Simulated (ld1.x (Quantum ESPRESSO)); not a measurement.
# Building the TM potential for francium (Fr) (PBE, scalar-relativistic).

ld1.x (Quantum ESPRESSO) 7.5 input, shortened:

```
&input
   title='Fr', zed=87., rel=1, dft='PBE', iswitch=3,
   config='[Rn] 5f-2 6d0 7s0.5 7p0'
 /
 &inputp
   pseudotype=2, tm=.true., lloc=-1, rcloc=3.35,
   nlcc=.true., new_core_ps=.true., rcore=3.45
 /
4
7S  1  0   0.50   0.00  3.35  3.35  0.0
7P  2  1   0.00   0.00  3.95  3.95  0.0
6D  3  2   0.00   0.00  4.20  4.20  0.0
5F  4  3  -2.00   0.35  4.00  4.00  0.0
 &test
   configts(1)='6d0 7s0.5 7p0'
 /
```

(1) Estimate the cutoffs (Ry, on a coarse ladder) from which the occupation-weighted sum of valence levels, in a spherical-Bessel basis at the reference potential, stays within 10 and 1 mRy of its value at 400 Ry.

(2) Does the potential have ghost states?

Answers

(1) 6 Ry and 6 Ry. The cutoffs count occupied waves only; the empty 7p level needs 10 Ry at the loose tolerance.

(2) Ghost states, extra bound levels that the all-electron valence spectrum of the same l lacks: s at -13.4 eV, p at -2.96 eV. A true bound ghost makes a file unfit for plane-wave use.

Its largest configuration-test error is -5.7 meV (6d0 7s1 7p0). 1 of 4 tests not solved or not reliable. Not counted: 6d0 7s0 7p1 (pseudo-atom not self-consistent, printed error +12 meV).

Run time: the run behind this needed 1.5 s of wall time on one thread (processor not recorded).
